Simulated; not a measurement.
Ionisation ladder of polonium, from Po I to Po V. Each ion is in the ground configuration listed by NIST, and IE = E(next ion) - E(this ion). All-electron calculation, scalar-relativistic Kohn-Sham, PBE, spin-unpolarised, spherical densities, finite nucleus; Fermi nuclear charge, rms radius 5.5628 fm. Program: a radial shooting solver on a logarithmic mesh with Libxc functionals.

Po I: configuration [Hg] 6p4; E (hartree) -22185.4421; IE, Delta-SCF (eV) 9.212; -e(HOMO) (eV) 5.624; HOMO 6p; <r> HOMO (bohr) 2.82; IE, NIST (eV) 8.418; kind exp.; error (eV) +0.794
Po II: configuration [Hg] 6p3; E (hartree) -22185.1036; IE, Delta-SCF (eV) 16.999; -e(HOMO) (eV) 12.973; HOMO 6p; <r> HOMO (bohr) 2.62; IE, NIST (eV) 19; kind semi-emp.; error (eV) -2.301
Po III: configuration [Hg] 6p2; E (hartree) -22184.4789; IE, Delta-SCF (eV) 25.512; -e(HOMO) (eV) 21.160; HOMO 6p; <r> HOMO (bohr) 2.48; IE, NIST (eV) 27; kind semi-emp.; error (eV) -1.788
Po IV: configuration [Hg] 6p1; E (hartree) -22183.5413; IE, Delta-SCF (eV) 34.602; -e(HOMO) (eV) 29.985; HOMO 6p; <r> HOMO (bohr) 2.36; IE, NIST (eV) 36; kind theory; error (eV) -1.398
Po V: configuration [Hg]; E (hartree) -22182.2697; IE, Delta-SCF (eV) 59.638; -e(HOMO) (eV) 53.828; HOMO 6s; <r> HOMO (bohr) 1.88; IE, NIST (eV) 57; kind theory; error (eV) +2.638

Reference values: NIST Atomic Spectra Database (exp. = measured, semi-emp. = semi-empirical, theory = theoretical value adopted there). Errors are taken from the NIST values before rounding. The ionisation energy per charge of the ion left behind rises most, in proportion, at Po V ([Hg]), from 8.651 to 11.928 eV. Against the entries that are not theoretical the mean signed error is -3.0 % and the largest -11.9 %. Spin polarisation and multiplet splitting are left out, so open shells lie too high by an amount that depends on their filling. Spin-orbit splitting is averaged out at the scalar-relativistic level.

Beside tabulated values, note that spin-unpolarised runs miss the spin-polarisation part of the exchange energy of open shells, and scalar-relativistic runs lack spin-orbit coupling.

Timing: 6 timed runs behind this took 0.19 to 5.8 s of wall time each (median 0.21 s), on one thread (processor not recorded).
